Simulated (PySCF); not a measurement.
CAuO, charge +1, triplet, at a GFN2-xTB geometry of the parent state (such geometries of metal compounds can be far from the true shape) (the multiplicity is a formal guess) (core potentials on Au); SVWN5/def2-SV(P) (PySCF).

Here is a job for PySCF.
```python
from pyscf import gto, scf, dft

mol = gto.M(
    atom='''
Au   -0.22153076   -0.21877232   -0.20724330
O     1.67990417    1.20170291    1.42540504
C     0.67694946    1.27823174    0.82816337
''',
    basis='def2-sv(p)',
    ecp={'Au': 'def2-sv(p)'},
    charge=1,
    spin=2,
    verbose=5,
)

mf = dft.UKS(mol)
mf.xc = 'lda,vwn'
mf.kernel()
```

**Question.** Predict the main parts of the log of this PySCF run.

**Answer.** 
```
PySCF version 2.14.0

[INPUT] verbose = 5
[INPUT] max_memory = 4000
[INPUT] num. atoms = 3
[INPUT] num. electrons = 32
[INPUT] charge = 1
[INPUT] spin (= nelec alpha-beta = 2S) = 2
[INPUT] symmetry False subgroup None
[INPUT] Mole.unit = angstrom
[INPUT] Symbol           X                Y                Z      unit          X                Y                Z       unit  Magmom
[...]
[INPUT] ---------------- BASIS SET ----------------
[INPUT] l, kappa, [nprim/nctr], expnt,             c_1 c_2 ...
[INPUT] C
[...]
                                186.29004992      0.040638409211
                                42.251176346      0.18025593888
                                11.676557932      0.46315121755
                                3.5930506482      0.44087173314
[...]
                                2.0103545142      0.21117025112
                                0.54771004707     0.51328172114
[...]
[INPUT] Au
[...]
                                12.193477         0.79105526778
[...]
                                7.335326          -0.72681584494
                                1.6575296365      0.57315511417
                                0.78159310216     0.49579068859
[...]
                                3.568257          0.40197233762
                                1.234575713       0.46001988624
                                0.48190232338     0.461521309579
[...]
[INPUT] O
[...]
                                340.87010191      -0.03989003923
                                77.363135167      -0.17853911985
                                21.47964494       -0.46427684959
                                6.6589433124      -0.44309745172
[...]
                                3.863550544       0.23094120765
                                1.0480920883      0.51375311064
[...]
nuclear repulsion = 79.3540168613607
number of shells = 23
number of NR pGTOs = 98
number of NR cGTOs = 53
basis = def2-sv(p)
ecp = {'Au': 'def2-sv(p)'}

******** <class 'pyscf.dft.uks.UKS'> ********
method = UKS
initial guess = minao
damping factor = 0
level_shift factor = 0
DIIS = <class 'pyscf.scf.diis.CDIIS'>
diis_start_cycle = 1
diis_space = 8
diis_damp = 0
SCF conv_tol = 1e-09
SCF conv_tol_grad = None
SCF max_cycles = 50
direct_scf = True
direct_scf_tol = 1e-13
number electrons alpha = 17  beta = 15
XC library pyscf.dft.libxc version 7.1.2
    S. Lehtola, C. Steigemann, M. J. T. Oliveira, and M. A. L. Marques,  SoftwareX 7, 1–5 (2018)
XC functionals = lda,vwn
    P. A. M. Dirac,  Math. Proc. Cambridge Philos. Soc. 26, 376 (1930)
    F. Bloch,  Z. Phys. 57, 545 (1929)
    S. H. Vosko, L. Wilk, and M. Nusair,  Can. J. Phys. 58, 1200 (1980)
radial grids:
    Treutler-Ahlrichs [JCP 102, 346 (1995); DOI:10.1063/1.469408] (M4) radial grids

becke partition: Becke, JCP 88, 2547 (1988); DOI:10.1063/1.454033
pruning grids: <function nwchem_prune>
grids dens level: 3
symmetrized grids: False
atomic radii adjust function: <function treutler_atomic_radii_adjust>
small_rho_cutoff = 0
Set gradient conv threshold to 3.16228e-05
Density of valence part of ANO basis will be used as initial guess for Au
atom Au rad-grids = 100, ang-grids = [ 50  50  50  50  50  50  50  50  50  50  50  50  50  50  50  50  50  50
  50  50  50  50  50  50  50  50  50  50  86  86  86  86  86  86  86  86
  86  86  86  86  86  86  86  86 350 350 350 350 350 350 350 350 350 350
 350 434 434 434 434 434 434 434 434 434 434 434 434 434 434 434 434 434
 434 434 434 434 434 434 350 350 350 350 350 350 350 350 350 350 350 350
 350 350 350 350 350 350 350 350 350 350]
atom O rad-grids = 75, ang-grids = [ 50  50  50  50  50  50  50  50  50  50  50  50  50  50  50  50  50  50
  50  50  50  50  50  86  86  86  86  86  86  86  86  86 266 266 266 266
 266 266 266 302 302 302 302 302 302 302 302 302 302 302 302 302 302 302
 302 302 302 302 302 266 266 266 266 266 266 266 266 266 266 266 266 266
 266 266 266]
[...]
 -6.17685456e-01 -6.10155607e-01 -6.10043879e-01 -5.98200646e-01
 -4.69405505e-01 -3.63472057e-01 -3.43689130e-01 -2.36410034e-01
 -2.16356924e-01 -1.41107898e-01 -8.14939846e-02 -6.08226854e-03
  1.25617651e-01  1.42273122e-01  1.42416782e-01  1.54831975e-01
  2.06429419e-01  2.59832515e-01  2.64606747e-01  3.14229823e-01
  3.55856770e-01  4.05392941e-01  4.18953507e-01  5.80494392e-01
  6.50834527e-01  6.83206397e-01  7.75260060e-01  1.04825020e+00
  1.28522948e+00  1.30996582e+00  1.31589970e+00  1.47659621e+00
  1.61585233e+00  1.93588107e+00  2.25460776e+00  2.26170455e+00
  2.76114560e+00  2.77121609e+00  3.20201703e+00  4.20293596e+01
  2.02101141e+02]
  beta  mo_energy =
[-1.89651077e+01 -1.01895811e+01 -4.35150017e+00 -2.57939943e+00
 -2.55358496e+00 -2.55316582e+00 -1.28294967e+00 -7.85875507e-01
 -7.03323540e-01 -6.77572190e-01 -6.58092495e-01 -6.07125284e-01
 -6.01238161e-01 -5.88694241e-01 -5.88579287e-01 -5.61162327e-01
 -4.32235413e-01 -3.45122959e-01 -3.18309150e-01 -2.19325168e-01
 -1.99428472e-01 -1.27251916e-01 -6.98984943e-02  7.22331710e-03
  1.49512303e-01  1.65195223e-01  1.65421216e-01  1.73980830e-01
  2.28164386e-01  2.80754421e-01  2.83864069e-01  3.31081923e-01
  3.75975289e-01  4.27209643e-01  4.40918554e-01  5.88363373e-01
  6.67246491e-01  6.87200259e-01  7.88232351e-01  1.05628512e+00
  1.31345593e+00  1.33244169e+00  1.34895613e+00  1.49856100e+00
  1.63572093e+00  1.96400317e+00  2.26117854e+00  2.26842853e+00
  2.77112361e+00  2.78620744e+00  3.21143467e+00  4.20410464e+01
  2.02103617e+02]
multiplicity <S^2> = 2.0027553  2S+1 = 3.0018363
nelec by numeric integration = [17.0000008  15.00000061]
E1 = -539.7000013960613  E2 = 212.88413906716715  Ecoul = 238.09526116044233  Exc = -25.211122093275193
cycle= 14 E= -247.461845467533  delta_E= -8.47e-10  |g|= 1.73e-05  |ddm|= 8.83e-05

  alpha mo_energy =
[-1.89684325e+01 -1.02005661e+01 -4.36918479e+00 -2.60724601e+00
 -2.56842660e+00 -2.56672663e+00 -1.29020305e+00 -8.05998383e-01
 -7.15818122e-01 -6.87107506e-01 -6.80381220e-01 -6.22303367e-01
 -6.17681043e-01 -6.10145186e-01 -6.10032165e-01 -5.98195883e-01
 -4.69404244e-01 -3.63477570e-01 -3.43692073e-01 -2.36408609e-01
 -2.16354602e-01 -1.41107492e-01 -8.14921287e-02 -6.08441724e-03
  1.25618402e-01  1.42277752e-01  1.42421391e-01  1.54833701e-01
  2.06430035e-01  2.59832191e-01  2.64605899e-01  3.14227967e-01
  3.55851000e-01  4.05400394e-01  4.18956702e-01  5.80489082e-01
  6.50832124e-01  6.83199866e-01  7.75255881e-01  1.04824420e+00
  1.28522237e+00  1.30996025e+00  1.31589332e+00  1.47660281e+00
  1.61585037e+00  1.93587351e+00  2.25459858e+00  2.26169545e+00
  2.76113670e+00  2.77120705e+00  3.20200775e+00  4.20293733e+01
  2.02101155e+02]
  beta  mo_energy =
[-1.89651232e+01 -1.01895888e+01 -4.35148762e+00 -2.57938909e+00
 -2.55357411e+00 -2.55315166e+00 -1.28295831e+00 -7.85878333e-01
 -7.03330915e-01 -6.77577896e-01 -6.58096241e-01 -6.07118084e-01
 -6.01233827e-01 -5.88683893e-01 -5.88569454e-01 -5.61157203e-01
 -4.32234103e-01 -3.45127698e-01 -3.18311674e-01 -2.19323582e-01
 -1.99426518e-01 -1.27251314e-01 -6.98965777e-02  7.22146823e-03
  1.49513221e-01  1.65200001e-01  1.65425156e-01  1.73982439e-01
  2.28165436e-01  2.80754086e-01  2.83863744e-01  3.31080300e-01
  3.75970744e-01  4.27215901e-01  4.40921831e-01  5.88358239e-01
  6.67243927e-01  6.87193497e-01  7.88228639e-01  1.05627920e+00
  1.31344997e+00  1.33243707e+00  1.34895058e+00  1.49856722e+00
  1.63571965e+00  1.96399679e+00  2.26116889e+00  2.26841900e+00
  2.77111497e+00  2.78619862e+00  3.21142562e+00  4.20410600e+01
  2.02103631e+02]
multiplicity <S^2> = 2.0027554  2S+1 = 3.0018364
nelec by numeric integration = [17.0000008  15.00000061]
E1 = -539.6998761559228  E2 = 212.8840138292419  Ecoul = 238.09513023516922  Exc = -25.211116405927342
Extra cycle  E= -247.46184546532  delta_E= 2.21e-09  |g|= 6.35e-05  |ddm|= 0.000141
converged SCF energy = -247.46184546532  <S^2> = 2.0027554  2S+1 = 3.0018364
```
